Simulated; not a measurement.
Species: H₂O···H, a loose complex of an intact water molecule and a separate hydrogen atom, not the hydronium radical (formula H₃O, charge 0, doublet). SMILES: O.[H]
Geometry: optimised at B3LYP-D3(BJ)/def2-TZVP.

MP2/6-31G* beside other levels, property by property. Terms: 6-31G* and kin with 6d, 5d where marked; spin-orbit terms left out; non-relativistic; atomisation electronic, to ground-state atoms; each state is the SCF solution reached for its charge and spin; no dispersion term unless named; valence correlation only; UHF or UKS for open shells. CBS marks a two-point X^-3 extrapolation of the correlation energy; Hartree-Fock from the larger set. First-principles rows: single points at B3LYP-D3(BJ) geometries, with unscaled harmonic terms from B3LYP/6-31G* at its own minima, enthalpies of formation by atomisation with measured atoms. Sets without +, aug- or the D of def2-TZVPD hold no diffuse functions, which anions need.

Coupled cluster is a level with limits of its own, used here on species with T1 under 0.025 (0.045 for open shells) and stable references: CCSD(T)/CBS(aug-cc-pVTZ,aug-cc-pVQZ).

```
property                                        MP2/6-31G*  HF/6-31G*  B3LYP/6-31G*  PBE0/def2-TZVPD        to compare with
----------------------------------------------  -------------------  ------------------  ---------------------  ------------------------  ---------------------
enthalpy of formation at 298 K (kcal/mol)                      26.6                83.4                    8.7                       1.6   -5.9 coupled cluster
vertical electron affinity to the singlet (eV)                -0.73               -0.98                   0.20                      1.01   1.32 coupled cluster
atomisation energy (kcal/mol)                                 200.7               143.8                  218.6                     225.7  233.2 coupled cluster
vertical ionisation energy to the triplet (eV)                12.07               10.73                  12.24                     12.44  12.64 coupled cluster
```

As the rows show:
- enthalpy of formation at 298 K: MP2/6-31G* lies 32.5 kcal/mol above coupled cluster.
- vertical electron affinity to the singlet: MP2/6-31G* lies 2.05 eV below coupled cluster.
- atomisation energy: MP2/6-31G* lies 32.5 kcal/mol below coupled cluster.
- vertical ionisation energy to the triplet: MP2/6-31G* lies 0.57 eV below coupled cluster.

The properties are those with a value to compare with, at most eight drawn at random. No case is left out for the size of its miss. Left out are saddle points of the reference geometry, anions that the best level run finds unbound, excited spin states, species near biochemistry, 298 K rows of species without real B3LYP wavenumbers, cases with under five habitual levels, runs that failed or that the program found above a lower state of the same kind, table entries that another table contradicts, and a share of species set aside by lot.
